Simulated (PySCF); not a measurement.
**A computed series [M(MeCOO)]2+**

Computed with PySCF 2.14.0, TPSS, def2-SVP on the ligands, density fitting, scalar-relativistic core potentials, no spin-orbit coupling, vacuum. Each member is relaxed from one template within its symmetry. Distances are means of the shortest metal–ligand contacts, charges and spins Mulliken's; removal energies are rigid, with the ligand's formal charge and no counterpoise, so too large; for an anion taken off a cation in vacuum most of it is the attraction of opposite charges, and multiply charged cations can part far more cheaply with an electron moved from ligand to metal. lcecp potentials hold a fixed number of 4f electrons in the core, out of states, spins and gaps. Ligands: MeCOO acetate.

```json
{"metal": "La", "basis on the metal": "lcecp-1-SVP with ECP46", "point group": "Cs", "M–MeCOO (Å)": "2.248", "charge on M (e)": "1.92", "removal of one MeCOO (eV)": "23.75", "unstable modes (below −25 cm⁻¹)": "not given"}
{"metal": "Er", "basis on the metal": "lcecp-1-SVP with ECP57", "point group": "Cs", "M–MeCOO (Å)": "2.082", "charge on M (e)": "1.79", "removal of one MeCOO (eV)": "26.05", "unstable modes (below −25 cm⁻¹)": "not given"}
```

Q: What does the calculation give for Eu, lcecp-1-SVP with ECP52?

A: point group: Cs, M–MeCOO (Å): 2.146, charge on M (e): 1.83, removal of one MeCOO (eV): 25.16, unstable modes (below −25 cm⁻¹): not given.
```xyz
8

Eu    0.0173    0.0000   -0.5233
O     1.0907    0.0000    1.3345
O    -1.1029    0.0000    1.3132
C    -0.0156    0.0000    2.0561
C    -0.0268    0.0000    3.5200
H    -1.0537    0.0000    3.9117
H     0.5455   -0.8808    3.8808
H     0.5455    0.8808    3.8808
```

From La to Er the M–MeCOO distance shrinks by 0.17 Å, the lanthanide contraction, and the energy to remove one MeCOO rises by 2.30 eV.

One start shape was tried for each, so a minimum needn't be the lowest isomer.

Timing: 9 timed runs behind this (inputs of 8 atoms) needed 0.2 to 64 s of wall time each (median 34 s), on 2 threads of various Arm Neoverse processors. The hosts were shared with other jobs.
